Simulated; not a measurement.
`[NH2][Zn][Br]` + `CNC` → `C[N](C)[Zn][Br]` + NH₃ at 400 K and 1 bar (ligand exchange at a Zn–N bond).

Calculated with an electronic-structure code (gas phase, PBE0-D4/def2-TZVP geometries, no zero-point term in ΔE). CCSD(T)/CBS adds triple-zeta CCSD(T) − MP2 to the extrapolated MP2 energy (def2 sets, frozen cores). This one scheme is used for every species. For Br outer-core shells are correlated without core-valence functions, which leaves a few kJ/mol of doubt a bond. Scalar relativity is left out up to krypton. One conformer a species, not always the lowest.

```
          species  CCSD(T)/CBS energy (Eh)  H − E (kJ/mol)  S (J/(mol·K))
  `[NH2][Zn][Br]`              -4407.67573            90.3          329.2
            `CNC`               -135.00321           264.6          293.2
`C[N](C)[Zn][Br]`              -4486.16677           250.2          412.9
              NH₃                -56.50880           104.2          203.1
```

H − E and S are ideal-gas, rigid-rotor, harmonic terms from PBE0-D4/def2-TZVP, for one conformer and one mirror image of each species. 1 Eh = 2625.50 kJ/mol, R = 8.31446 J/(mol·K).

By hand: ΔE, ΔH, ΔS and ΔG.

ΔE = (-4486.16677) + (-56.50880) − (-4407.67573) − (-135.00321) = 0.00337 Eh = 8.8 kJ/mol. Δ(H − E) = 250.2 + 104.2 − 90.3 − 264.6 = -0.5, so ΔH = 8.3 kJ/mol. ΔS = 412.9 + 203.1 − 329.2 − 293.2 = -6.4 J/(mol·K). ΔG = 8.3 − 400 × (-6.4)/1000 = 10.9 kJ/mol.

By hand: the equilibrium constant, and the temperature at which ΔG would vanish if ΔH and ΔS stayed fixed.

log₁₀ K = −ΔG/(RT ln 10) = -1.4. ΔH and −TΔS have one sign here, so there is no such temperature.

The number of gas molecules stays the same, so ΔS is small and ΔH decides. A doubt of 5 kJ/mol in ΔE shifts log₁₀ K by 0.7 here. Other conformers and mirror images would add mixing entropy, several J/(mol·K) or more a flexible species. Modes under 60 cm⁻¹, often nearly free rotors, make the harmonic entropy too high. These are equilibria of isolated gas molecules and say nothing of rates. Largest T1 diagnostic: 0.013 (customary marks: 0.02 for closed shells, 0.045 for open ones).

ΔS is within the doubt of such terms, so its sign, and with it that verdict, could turn.

Wall times of runs on species here (4 to 11 atoms): PBE0-D4/def2-TZVP relaxation (4 runs), 2.4 to 87 s each on 2 threads, plus one NVIDIA H100 GPU for one of the runs; PBE0-D4/def2-TZVP vibrational analysis (4 runs), 7.5 s to 6.3 min each on 2 threads, plus one NVIDIA H100 GPU for one of the runs. The processor was AMD EPYC 7R13 (where recorded). Some hosts and some GPUs were shared with other jobs. The program was a development build.
